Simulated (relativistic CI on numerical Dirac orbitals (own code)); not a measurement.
Hyperfine structure of Th XI, mass number 229

Method of calculation: Dirac-Coulomb-Breit CI, KLI orbitals optimised for each configuration, QED by a radiative potential, unscaled Slater integrals (own radial code, finite nucleus).

Configuration list (outside the closed core [Xe] 4f14): 5d10.6s2, 5d10.6s.6p, 5d10.6s.6d, 5d10.6s.5f, 5d10.6s.6f, 5d9.6s2.5f, 5d10.6p.6d, 5d10.6s.6g, 5d10.6s.7s, 5d10.5f.6d, 5d10.6p2, 5d9.5f.6p2, 5d10.5f2, 5d9.5f3, 5d10.5f.6p, 5d9.5f2.6p. Double excitations out of closed p, d and f shells are left out; levels of such configurations are missing from the list, as are those of other unlisted configurations, and high levels can miss mixing partners.

Nuclear spin I = 5/2, μ = 0.46 μN, Q = 3.11 b (tables of Stone and Pyykkö). The electronic factors are computed for point nuclear moments, without core polarisation or the Bohr-Weisskopf and QED corrections.

| Level | E (eV) | A (MHz) | B (MHz) |
| --- | --- | --- | --- |
| 5d10.6s.6p 3P°_1 | 17.2020 | 27690 | -11500 |
| 5d10.6s.6p 3P°_2 | 27.3718 | 11900 | 35500 |
| 5d10.6s.6p 1P°_1 | 30.6210 | -8679 | 28800 |
| 5d10.6s.5f 3F°_2 | 36.1718 | -7184 | 2290 |
| 5d10.6s.5f 3F°_3 | 36.4000 | 4198 | 2540 |
| 5d10.6s.5f 3F°_4 | 36.8476 | 5611 | 3130 |
| 5d10.6s.5f 1F°_3 | 38.2168 | -2110 | 3500 |
| 5d10.6p2 3P_1 | 49.9465 | -2110 | 17800 |

Levels with J = 0, under 50 % of one LS term, or S terms without an open s electron are left out. Small factors come from cancelling terms and can be off by tens of per cent or more.

At this charge transitions that keep the count of f electrons are usually good to a few per cent. Levels and lines within the n = 5 or 6 shells can be off by up to 10 % or somewhat more, and those that change n by about 2 %, since core polarisation is missing. Levels that differ in their count of f electrons can be misplaced by several ten thousand cm⁻¹, since the correlation energy of f electrons is missing or only estimated; rates across such gaps can be off by orders of magnitude.

(1) Give the hyperfine levels of 5d10.6s.6p 3P°_1 relative to its centre of gravity.

## Answers

(1) With K = F(F + 1) − I(I + 1) − J(J + 1), E = AK/2 + B[¾K(K + 1) − I(I + 1)J(J + 1)]/[2I(2I − 1)J(2J − 1)]: F = 3/2: -104900, F = 5/2: -18530, F = 7/2: 66360 MHz.

LS names give the leading component of a level, which can be under half, so a name can repeat, a term be missing and a line seem to break the LS rules.

The calculation behind this took 1.8 s of wall time on one thread of Intel Xeon 6975P-C (Granite Rapids). The host was shared with other jobs, which can slow a run.
